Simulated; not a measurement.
The numbers below are computed, except where a source is named.
Initial-state core-level shifts of the protactinium ion Pa3+ when its valence configuration changes from [Rn] 5f2. Level of theory: Dirac Kohn-Sham, PBE, spin-unpolarised, spherical densities, finite nucleus; open shells fill j = l - 1/2 first; Fermi nuclear charge, rms radius 5.6995 fm (a radial shooting solver on a logarithmic mesh with Libxc functionals). Shifts are changes of the shell-averaged eigenvalues in eV (positive: less bound); the change of the density at the nucleus, which sets a Mossbauer isomer shift, is in e/bohr^3, on a base of 5.723e+06.

valence,2s,2p,4s,6p,density at nucleus
5f1 7s1,-7.010,-6.981,-7.274,-4.096,+378.0
5f1 7p1,-7.856,-7.825,-8.127,-4.850,+142.2
5f1 6d1,-4.842,-4.813,-5.161,-2.369,+90.3
6d1 7s1,-12.399,-12.337,-13.009,-6.558,+497.5
5f1.5 6d0.5,-2.363,-2.350,-2.519,-1.176,+43.7
7s2,-14.764,-14.701,-15.308,-8.329,+826.3
6d1 7p1,-13.235,-13.170,-13.854,-7.305,+247.0

Timing: 8 timed runs behind this needed 0.18 to 0.22 s of wall time each (median 0.21 s), on one thread (processor not recorded).
